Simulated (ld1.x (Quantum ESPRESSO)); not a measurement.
**Cutoff test, hydrogen, RRKJ**

```
Element                 : H
Generator               : ld1.x (Quantum ESPRESSO) 7.5
Type                    : norm-conserving RRKJ (Kleinman–Bylander form)
Functional              : LDA (PZ)
Relativity              : scalar-relativistic
Frozen core             : none
Valence charge          : 1
Reference configuration : 1s0.5 (charge +0.5)
Partial waves           : 1s (bound): rc 1.15 bohr
Local potential         : all-electron potential smoothed inside 0.90 bohr (lloc = -1)
Core correction         : none
rho0                    : 0.001
```

The pseudo-atom Hamiltonian at the reference potential is diagonalised in spherical Bessel functions j_l(qr) that vanish at 20 bohr, with q² up to the cutoff. All-electron valence levels (Ry): 1s -0.9067.

Question: How do the lowest levels (Ry) of each channel move with the cutoff, and are there ghosts?

Answer:

```csv
cutoff (Ry),s #1,p #1,p #2,d #1,d #2,f #1,Σ f·Δε (mRy)
8,-0.7840,-0.1158,-0.0120,-0.0088,0.0853,0.0428,61.3
12,-0.7988,-0.1160,-0.0121,-0.0088,0.0853,0.0428,53.9
18,-0.8038,-0.1160,-0.0121,-0.0088,0.0853,0.0428,51.4
25,-0.8041,-0.1161,-0.0121,-0.0088,0.0853,0.0428,51.3
35,-0.8056,-0.1161,-0.0121,-0.0088,0.0853,0.0428,50.6
50,-0.8178,-0.1161,-0.0121,-0.0088,0.0853,0.0428,44.4
60,-0.8310,-0.1161,-0.0121,-0.0088,0.0853,0.0428,37.8
80,-0.8654,-0.1161,-0.0121,-0.0088,0.0853,0.0428,20.6
100,-0.8960,-0.1161,-0.0121,-0.0088,0.0853,0.0428,5.3
120,-0.9053,-0.1161,-0.0121,-0.0088,0.0853,0.0428,0.7
160,-0.9065,-0.1161,-0.0121,-0.0088,0.0853,0.0428,0.1
400,-0.9067,-0.1161,-0.0121,-0.0088,0.0853,0.0428,0.0
```

Result: no extra level below or beside the all-electron valence levels (s, p, d, f tested); 10 mRy is reached at 100 Ry and 1 mRy at 120 Ry.

The calculation behind this took 0.24 s of wall time on one thread (processor not recorded).
